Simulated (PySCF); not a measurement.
An unknown is described by computed data only.

Formula: C5H10B2Cl2.

* Dipole: 1.64 D [CAM-B3LYP/def2-SVPD]
* Polarisability: 107.1 au [CAM-B3LYP/def2-SVPD]
* Valence photoelectron: vertical ionisation energy: 10.22 eV [ΔSCF CAM-B3LYP/def2-SVPD]
* Rotational structure: rotational constants A, B, C: 1.680, 0.898, 0.759 GHz [PBE0-D3(BJ)/def2-SVP]
* UV, first state: lowest singlet excitation: 5.82 eV (213 nm, f = 0.001) [TDDFT CAM-B3LYP/def2-SVPD]
* NMR, other nuclei: isotropic shieldings of nuclei other than C and H, by class: 17 (1 B), 32 (1 B), 665 (2 Cl) ppm [GIAO PBE0/pcSseg-1]
* 13C NMR: chemical shifts (computed TMS as zero) by class: 38.0 (1 C), 33.5 (1 C), 31.2 (1 C), 29.5 (1 C), 25.0 (1 C) ppm [GIAO PBE0/pcSseg-1]

The electronic properties come from PySCF, for the isolated species, density fitting. Levels stand in brackets. The structure is a single PBE0-D3(BJ)/def2-SVP conformer in the gas phase; no vibrational or solvent corrections. Each NMR value is the plain mean over a class of atoms that symmetry, rotation or inversion makes alike.

Question: Give a SMILES that accounts for the data.

Answer: Numbering: `[Cl:1][B:2]([Cl:3])[C@@H:4]1[CH2:5][BH:6][CH2:7][CH2:8][CH2:9]1`. 5 carbons fall into 5 classes; from least to most shielded: ring sp3 carbon bound to boron [C4] (38.0 ppm), ring CH2 carbon [C9] (33.5 ppm), ring sp3 carbon bound to boron [C5] (31.2 ppm), ring sp3 carbon bound to boron [C7] (29.5 ppm), ring CH2 carbon [C8] (25.0 ppm). The other shieldings belong to: 17 ppm, three-coordinate boron [B6]; 32 ppm, three-coordinate boron [B2]; 665 ppm, chlorine bonded to B [Cl1/Cl3]. The first electron is taken from the HOMO, whose largest Löwdin shares are 0.19 on a three-coordinate boron, 0.18 on an sp3 carbon bound to boron, 0.17 on an sp3 carbon bound to boron and 0.09 on a ring CH2 carbon. The optimised geometry has point group C1 and is an asymmetric top. Structure: `ClB(Cl)[C@@H]1CBCCC1`. Computed isomers that give other values at the same levels: `ClB(Cl)[C@@H]1BCCCC1` (rotational constant A: 1.783 GHz; this holds for the one conformer computed). The assignments are read from this structure; whether some other isomer fits the data as well wasn't checked. The mirror image fits equally.

Wall time of the runs with 19 atoms in the input: PBE0/pcSseg-1 NMR shielding, 31 s; PBE0-D3(BJ)/def2-SVP geometry optimisation (2 runs), 3.1 to 3.4 min each; TDDFT CAM-B3LYP/def2-SVPD, 7.3 min. They ran on one thread of Arm Neoverse N1 or Intel Xeon 6975P-C. Each time covers all that its run computed. The hosts were shared, so the times are rough.
